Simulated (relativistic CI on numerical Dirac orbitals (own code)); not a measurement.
## Md³⁸⁺: q coefficients and field-shift factors

These numbers are calculated, not measured: Dirac-Coulomb-Breit CI, orbitals from a KLI potential per configuration, derivatives by finite differences, unscaled Slater integrals, QED left out (own radial code, finite nucleus).

Configuration list (outside the closed core [Kr] 4d10 4f14): 5s2.5p, 5s.5p2, 5s2.5d, 5p3, 5s.5p.5d, 5s2.5f, 5s.5p.5f, 5p.5d2. Levels of other configurations are missing.

With x = (α/α₀)² − 1 an excitation energy changes as ω = ω₀ + qx; K = 2q/ω₀ is the relative enhancement. Terms are leading LS components, so labels can repeat. The field-shift factor is F = δν/δ⟨r²⟩ for the transition from the lowest level.

Lowest level 5s2.5p 2P°_1/2.

| Level | ω₀ (cm⁻¹) | q (cm⁻¹) | F (GHz/fm²) |
| --- | --- | --- | --- |
| 5s.5p2 4P_1/2 | 716610 | 205300 | -8390 |
| 5s2.5p 2P°_3/2 | 1087247 | 1.665e+06 | -1570 |
| 5s.5p2 4P_3/2 | 1712425 | 1.855e+06 | -9870 |
| 5s.5p2 2D_5/2 | 1770535 | 1.861e+06 | -9820 |
| 5s.5p2 2D_3/2 | 1847310 | 1.846e+06 | -9600 |
| 5s.5p2 2P_1/2 | 1858083 | 1.836e+06 | -9780 |
| 5s2.5d 2D_3/2 | 2227440 | 1.723e+06 | -1660 |
| 5s2.5d 2D_5/2 | 2416030 | 1.954e+06 | -1630 |
| 5p3 2P°_3/2 | 2551091 | 2.058e+06 | -17900 |
| 5s.5p.5d 4F°_3/2 | 2798882 | 1.924e+06 | -9880 |
| 5s.5p2 4P_5/2 | 2838144 | 3.491e+06 | -11300 |
| 5s.5p.5d 4F°_5/2 | 2851249 | 1.938e+06 | -9840 |
| 5s.5p.5d 4D°_1/2 | 2929328 | 1.923e+06 | -9830 |
| 5s.5p.5d 4D°_3/2 | 2936663 | 1.926e+06 | -9910 |
| 5s.5p2 2S_1/2 | 2943751 | 3.506e+06 | -11300 |
| 5s.5p2 2P_3/2 | 2963174 | 3.483e+06 | -11200 |
| 5s.5p.5d 4P°_5/2 | 3042855 | 2.123e+06 | -9800 |
| 5s.5p.5d 4F°_7/2 | 3084721 | 2.143e+06 | -9770 |
| 5s.5p.5d 2F°_5/2 | 3118731 | 2.136e+06 | -9860 |
| 5s.5p.5d 2D°_3/2 | 3130794 | 2.149e+06 | -10200 |
| 5p3 4S°_3/2 | 3612778 | 3.678e+06 | -19400 |
| 5p3 2D°_5/2 | 3621721 | 3.683e+06 | -19100 |
| 5p3 2P°_1/2 | 3666426 | 3.706e+06 | -19400 |

At this charge energies of transitions that change n are usually good to better than 1 %, and those within a shell (Δn = 0) to a few per cent.

Which transition from the lowest level has the largest |K|?

5s2.5p 2P°_3/2 at 1087247 cm⁻¹, K = 3.06.
